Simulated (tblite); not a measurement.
Compound: C7H13OPS.
Numbering: `[CH3:1][S:2][CH2:3][P:4]1[CH2:5][CH2:6][C:7](=[O:8])[CH2:9][CH2:10]1` (hydrogens: H11, H12, H13 on C1; H14, H15 on C3; H16, H17 on C5; H18, H19 on C6; H20, H21 on C9; H22, H23 on C10)

Geometry (GFN2-xTB, Å), atoms numbered from 1 in this order:
```
atom  x, y, z in Å
C1     3.458    0.170    0.851
S2     1.997    1.181    1.205
C3     1.091    0.916   -0.348
P4     0.585   -0.872   -0.589
C5    -0.815   -0.559   -1.789
C6    -2.198   -0.422   -1.141
C7    -2.161    0.548    0.016
O8    -2.692    1.630   -0.021
C9    -1.412    0.051    1.230
C10   -0.435   -1.086    0.951
H11    4.078    0.185    1.741
H12    3.998    0.597    0.011
H13    3.142   -0.846    0.626
H14    1.742    1.211   -1.175
H15    0.226    1.580   -0.321
H16   -0.572    0.343   -2.356
H17   -0.835   -1.392   -2.496
H18   -2.911   -0.065   -1.886
H19   -2.530   -1.395   -0.773
H20   -2.168   -0.287    1.946
H21   -0.900    0.896    1.697
H22    0.258   -1.191    1.791
H23   -0.952   -2.044    0.842
```

Level: GFN2-xTB in tblite, geometry and Hessian alike; calculated harmonic values, unscaled, isolated species. This tight-binding method is rough: wavenumbers can miss measured ones by several per cent, in bad cases by 10 to 20. One conformer, not necessarily the lowest.

Harmonic wavenumbers (cm⁻¹): 41.1, 48.2, 87.4, 107.5, 144.3, 153.6, 207.9, 231.2, 291.8, 298.9, 346.0, 380.3, 468.3, 498.7, 594.2, 646.6, 672.7, 707.1, 726.7, 747.9, 756.9, 765.1, 801.7, 863.2, 884.3, 945.2, 948.4, 973.6, 1023.9, 1057.5, 1069.1, 1075.5, 1125.0, 1134.2, 1154.3, 1171.1, 1213.3, 1251.8, 1262.5, 1296.7, 1305.6, 1317.1, 1401.2, 1437.7, 1442.2, 1445.6, 1448.1, 1451.2, 1467.3, 1766.5, 2935.4, 2937.4, 2942.8, 2943.8, 2959.5, 2962.7, 2971.7, 2979.7, 2986.2, 2988.2, 3006.3, 3021.7, 3063.6.

A = 1696, B = 663.6, C = 582.6 MHz; mass 176.042 u (most abundant isotopes); point group C1, symmetry number 1.

Problem. What is the zero-point energy?

Solution. ½Σν̃ = 40678 cm⁻¹ = 486.61 kJ/mol.

Problem. Give the ideal-gas entropy at 350 K and 1 bar in the rigid-rotor, harmonic-oscillator model (classical rotation).

Solution. Translation 176.68, rotation 129.91, vibration 182.73: S = 489.3 J/(mol K).

Problem. And Cp and H(350 K) − H(0)?

Solution. Cp = 219.42 J/(mol K), of which vibrations give 186.16 (their classical limit is 63 R = 523.8); H(350 K) − H(0) = 44.49 kJ/mol without the zero-point energy, 32.85 from vibrations.

Problem. How do the functions run with temperature in this model?

Solution. 
| T (K) | S (J/(mol K)) | Cp (J/(mol K)) | H − H(0) (kJ/mol) | G − H(0) (kJ/mol) | ln q(vib) |
| --- | --- | --- | --- | --- | --- |
| 50 | 261.1 | 62.6 | 2.29 | -10.77 | 0.82 |
| 100 | 313.6 | 90.7 | 6.15 | -25.21 | 2.45 |
| 298.15 | 456.4 | 191.7 | 33.83 | -102.25 | 9.02 |
| 373.15 | 503.8 | 231.3 | 49.71 | -138.27 | 11.44 |
| 500 | 579.8 | 288.9 | 82.84 | -207.05 | 15.50 |
| 750 | 713.1 | 367.9 | 165.72 | -369.12 | 23.27 |
| 1000 | 826.5 | 419.1 | 264.52 | -561.94 | 30.51 |

q(vib) and H(0) count from the zero-point level.

Problem. Blend soft modes into free rotors: weight 1/[1 + (100 cm⁻¹/ν̃)⁴] for the oscillator and the rest for a rotor with moment μB/(μ + B), μ = h/(8π²ν), B = 10⁻⁴⁴ kg m². What vibrational entropy results?

Solution. 166.24 J/(mol K) in place of 182.73, which changes −T·S at 350 K by +5.77 kJ/mol.

Hindered rotation and anharmonicity are outside this model. Other conformers, if any are populated, would add a mixing term that is left out. The structure is chiral; the term R ln 2 for an equal mix with its mirror image is left out.

Time: 1.3 s of wall time. Hardware: Arm Neoverse V1, one thread, no GPU, on a shared host. This covers the Hessian and the dipole derivatives.
